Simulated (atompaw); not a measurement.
# manganese: PAW (atompaw) pseudisation with PBE, scalar-relativistic reference atom.

Input for atompaw 4.2.0.5:

```
Mn 25
GGA-PBE scalarrelativistic loggrid 1500 logderivrange -8 5 326
4 4 3 0 0 0
4 1 0
3 2 5
0 0 0
c
c
v
v
c
v
v
v
2
1.55 1.45 1.50 1.05
n
n
y
3.05
n
bloechl besselshape
3 0.5 troulliermartins
PWSCFOUT
UPFDX 0.0125d0 UPFXMIN -7.d0 UPFZMESH 25.d0
END
```

Command:

```bash
atompaw < Mn.input > Mn.log
```

Output (summary file):

```
[... start of the log left out ...]

 Radial integration grid is logarithmic
 r0 =   3.3078265E-04 h =   8.2695663E-03   n =      1500 rmax =   8.0000000E+01

 Scalar relativistic calculation

 SCatom converged in   3 iterations
   nz     =  25.00
   delta  =       3.998263115172E-17

 Valence Electron Orbital energies:
  n  l      occupancy      energy
   3  0      2.0000000E+00 -6.3120229E+00
   4  0      2.0000000E+00 -3.7537475E-01
   3  1      6.0000000E+00 -4.0125296E+00
   4  1      0.0000000E+00 -1.0071864E-01
   3  2      5.0000000E+00 -4.9766622E-01

 Total energy
   Total                    :    -2316.59157169902801
   Valence                  :     -285.83397662719699

 PAW parameters:
       lmax =            2
         rc =    1.5612790494583408
        irc =         1024
   rc_shape =    1.4613115703434025
    rc_vloc =    1.5104686975790844
    rc_core =    1.0583754409955815

iter nodes cp cpmin cpmax 999 1 2.5544622E+00 2.0420695E+00 1.0000000E+02
iter nodes del 999 1 -0.94645827810714411
bsolv iter cp 1000 2.0911568143703336
iter nodes cp cpmin cpmax 1000 1 2.0911568E+00 2.0420695E+00 1.0000000E+02
iter nodes del 1000 1 -1.4881713242730401
terminating projector 1000
```

The run stopped because the iteration for the Blöchl projector did not settle.

The run took about 6.2 s on one core of a shared server CPU.
